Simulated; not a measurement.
The numbers below are computed, except where a source is named.
Ce3+, configuration [Xe] 4f1.

Code: a radial shooting solver on a logarithmic mesh with Libxc functionals. Model: scalar-relativistic Kohn-Sham, RPBE, spin-polarised, spherical densities, point nucleus; open shells are filled with parallel spins first (spin-orbit coupling, left out, can overturn this in heavy ions).

Energy parts (Ry):
total: -17719.0203
kinetic: 18781.8367
electron-nucleus: -42826.1356
Hartree: 6743.2355
exchange-correlation: -417.9569

Orbitals (lengths in bohr, moments of r in powers of bohr; <r^-3> diverges for s and p1/2; r(max) is where P^2 peaks):
\begin{tabular}{lrrrrrr}
orbital & occ. & eigenvalue (Ry) & <r^-3> & r(max) & <r^2> & <1/r> \\ \hline
1s up & 1 & -2961.754 & - & 0.01574 & 0.0008206 & 63.36 \\
1s down & 1 & -2961.754 & - & 0.01574 & 0.0008206 & 63.36 \\
2s down & 1 & -475.6830 & - & 0.08905 & 0.01306 & 14.60 \\
2s up & 1 & -475.6830 & - & 0.08905 & 0.01306 & 14.60 \\
2p down & 3 & -426.1443 & 7972 & 0.07168 & 0.01041 & 13.83 \\
2p up & 3 & -426.1443 & 7972 & 0.07168 & 0.01041 & 13.83 \\
3s up & 1 & -103.8012 & - & 0.2546 & 0.08867 & 5.301 \\
3s down & 1 & -103.7824 & - & 0.2546 & 0.08865 & 5.302 \\
3p up & 3 & -88.05068 & 1596 & 0.2492 & 0.08872 & 5.019 \\
3p down & 3 & -88.03189 & 1596 & 0.2492 & 0.08869 & 5.019 \\
3d up & 5 & -65.70087 & 218.7 & 0.2053 & 0.07580 & 4.760 \\
3d down & 5 & -65.68631 & 218.7 & 0.2052 & 0.07576 & 4.761 \\
4s up & 1 & -22.40771 & - & 0.5931 & 0.4580 & 2.210 \\
4s down & 1 & -22.35224 & - & 0.5930 & 0.4578 & 2.211 \\
4p up & 3 & -17.26768 & 343.3 & 0.6192 & 0.5173 & 2.039 \\
4p down & 3 & -17.21132 & 343.5 & 0.6191 & 0.5171 & 2.039 \\
4d up & 5 & -9.87239 & 38.68 & 0.6523 & 0.6415 & 1.778 \\
4d down & 5 & -9.81476 & 38.69 & 0.6521 & 0.6415 & 1.779 \\
5s up & 1 & -4.69393 & - & 1.368 & 2.522 & 0.8809 \\
5s down & 1 & -4.65686 & - & 1.372 & 2.538 & 0.8774 \\
5p up & 3 & -3.38640 & 52.69 & 1.533 & 3.299 & 0.7621 \\
5p down & 3 & -3.35822 & 51.97 & 1.538 & 3.325 & 0.7583 \\
4f up & 1 & -2.12464 & 4.379 & 0.7065 & 1.432 & 1.234 \\
4f down & 0 & -2.07240 & 4.346 & 0.7065 & 1.461 & 1.228 \\
5d up & 0 & -1.74479 & 3.761 & 1.987 & 6.262 & 0.5474 \\
5d down & 0 & -1.73063 & 3.688 & 1.996 & 6.327 & 0.5438 \\
6s up & 0 & -1.53154 & - & 3.202 & 12.68 & 0.3785 \\
6s down & 0 & -1.52327 & - & 3.210 & 12.75 & 0.3776 \\
\end{tabular}

The highest occupied level is 4f up at -28.907 eV. Spin moment in Bohr magnetons: 1. The density falls to 0.001 e/bohr^3 at r = 3.47 bohr. Summed over all electrons, <r^2> = 38.36 bohr^2, which gives a Langevin (diamagnetic) susceptibility term of -30.4 x 10^-6 cm^3/mol.

Run on one thread of a shared host, so times are rough (Arm Neoverse V2): 0.26 s of CPU time, 0.26 s wall, 15 iterations on 2546 mesh points.
